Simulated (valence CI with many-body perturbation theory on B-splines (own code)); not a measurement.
## Basis-set convergence for Es LXXXVI

Calculated by configuration interaction combined with many-body perturbation theory (CI+MBPT): four valence electrons over a frozen Dirac-Fock core [Ne], radial functions for each j: 9 s, 9 p, 8 d, 6 f, 3 g, 1 h, with the one-electron correlation potential Σ1, the two-electron term Σ2, the three-electron term Σ3, Breit, model QED; selected CI, second order for the rest, scaled by the run's own slope (own B-spline code, finite nucleus).

No measured spectrum was set against this ion. As an estimate, large intervals hold to a few tenths of a per cent, small ones and those within an open d or f shell to about a per cent.

The reference run has the lowest level (3s^2 3p1/2^2) J=0 and an ionisation energy of 13814.3 eV. Its largest variational space holds 20000 state functions.

Levels are named by their leading jj configuration (3d3/2^4 stands for four electrons in 3d with j = 3/2), which in mixed levels can hold well under half, so a name can repeat and another be missing.

Changed runs:
A. basis 6 s, 6 p, 5 d, 3 f, 1 g
B. basis 5 s, 5 p, 4 d, 2 f

Excitation energies of the reference run in cm⁻¹, and shifts in cm⁻¹:

| Level | Reference | A | B |
| --- | --- | --- | --- |
| (3s^2 3p1/2 3p3/2) J=1 | 12170500 | -80 | -372 |
| (3s^2 3p1/2 3p3/2) J=2 | 12268300 | +63 | +80 |
| (3s 3p1/2^2 3p3/2) J=2 | 14418400 | -99 | -437 |
| (3s 3p1/2^2 3p3/2) J=1 | 14674600 | -10 | -120 |
| (3s^2 3p1/2 3d3/2) J=2 | 14740300 | +151 | +240 |
| (3s^2 3p1/2 3d3/2) J=1 | 15356400 | +393 | +1292 |
| (3s 3p1/2^2 3d3/2) J=1 | 17046200 | +41 | -53 |
| (3s 3p1/2^2 3d3/2) J=2 | 17139100 | +164 | +389 |
| (3s^2 3p1/2 3d5/2) J=2 | 17483600 | +207 | +482 |
| (3s^2 3p1/2 3d5/2) J=3 | 17513500 | +359 | +967 |
| (3s 3p1/2^2 3d5/2) J=3 | 19737000 | +177 | +286 |
| (3s 3p1/2^2 3d5/2) J=2 | 19909400 | +358 | +1024 |
| Ionisation energy (eV) | 13814.3 | -0.027 | -0.13 |

Time and hardware: 3 timed runs behind this took 8.5 to 24 s of wall time each, on one thread of Arm Neoverse V2. The hosts were shared with other jobs.
